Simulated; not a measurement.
Q: Fm+, configuration [Hg] 5f12 6p5.75 7s1.25 (fractional occupations, a model configuration). Calculated with a radial shooting solver on a logarithmic mesh with Libxc functionals: scalar-relativistic Kohn-Sham, r2SCAN, spin-polarised, spherical densities, finite nucleus; open shells are filled with parallel spins first (spin-orbit coupling, left out, can overturn this in heavy ions); meta-GGA in the generalised Kohn-Sham scheme; Fermi nuclear charge, rms radius 5.89 fm (estimated from 0.836 A^(1/3) + 0.57 fm). Some entries of the table are withheld. Estimate them.

orbital  occ.  eigenvalue (eV)  <r> (bohr)
1s up       1        -142718.9     0.01200
1s down     1        -142718.9     0.01200
2s up       1        -27623.86     0.05031
2s down     1        -27623.86     0.05031
2p up       3        -22203.29     0.04811
2p down     3        -22203.27     0.04811
3s up       1        -7177.398      0.1301
3s down     1        -7176.979      0.1300
3p up       3        -5696.860      0.1363
3p down     3        -5696.411      0.1363
3d up       5        -4570.922      0.1247
3d down     5        -4570.574      0.1247
4s up       1        -1927.832      0.2793
4s down     1        -1927.625      0.2793
4p up       3        -1444.614      0.3043
4p down     3        -1444.484      0.3043
4d up       5        -1013.414      0.3147
4d down     5        -1013.246      0.3147
4f up       7        -578.0888      0.3047
4f down     7        -577.7345      0.3047
5s up       1        -449.4770      0.5691
5s down     1        -448.3518      0.5685
5p up       3        -295.7431      0.6448
5p down     3        -294.2239      0.6441
5d up       5        -148.0284      0.7444
5d down     5        -146.2406      0.7437
6s up       1         -69.8308       1.254
6s down     1         -68.2865       1.259
6p up       3         -34.0795       1.592
6p down  2.75         -32.9488       1.598
5f up       7         -13.7539         (1)
5f down     5         -12.0430         (2)
7s up       1         -10.3580       3.458
7s down  0.25          -9.0704       3.544
6d up       0              (3)       2.859
6d down     0              (4)       2.996
7p up       0          -5.2489         (5)
7p down     0          -4.8149         (6)

A: 
(1) 5f up <r> (bohr): 1.101
(2) 5f down <r> (bohr): 1.114
(3) 6d up eigenvalue (eV): -6.8620
(4) 6d down eigenvalue (eV): -6.0484
(5) 7p up <r> (bohr): 4.415
(6) 7p down <r> (bohr): 4.943

Time and hardware: the calculation behind this needed 0.47 s (wall time) on one thread (processor not recorded).
